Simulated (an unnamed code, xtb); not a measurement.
## Isomers of C2BO2 in order of energy

3 gas-phase structures of C2BO2, found in a search over its isomers (lower ones may exist). Each was relaxed with GFN2-xTB:

A. `[C]#COB=O`, a doublet
B. `O=[C]B=C=O`, a doublet
C. `O=B[C]=C=O`, a doublet

Q: Make a reasoned guess at their ranking by r2SCAN-D4/def2-SVP single-point energy.

A: Calculated order at r2SCAN-D4/def2-SVP: C (0.000), B (1.058), A (3.171) eV.

Energies above the lowest of each column, in eV; the last columns are at B3LYP-D3(BJ)/def2-SVP geometries:

| structure | GFN2-xTB | HF/STO-3G | r2SCAN-D4/def2-SVP | B3LYP-D3(BJ)/def2-SVP | CCSD(T)/def2-SVP |
| --- | --- | --- | --- | --- | --- |
| C | 0.000 | 0.000 | 0.000 | 0.000 | 0.000 |
| B | 1.598 | 2.200 | 1.058 | 1.198 | 1.365 |
| A | 1.560 | 2.056 | 3.171 | 2.928 | 2.777 |

Every level run on C puts it lowest or level with the lowest. Flexible structures stand in one conformer each, not always the lowest. Open shells are spin-unrestricted, some with notable spin contamination. Large T1 diagnostics make some coupled-cluster values less sure.

Programs: unnamed code, xtb 6.7.1.

Wall-clock times with 5 atoms in the input: unnamed code (18 runs), 0.52 s to 5.9 min each. They ran on one thread of Arm Neoverse V1. The times give a sense of scale. The hosts were shared, so the times are rough. The unnamed code was a development build.
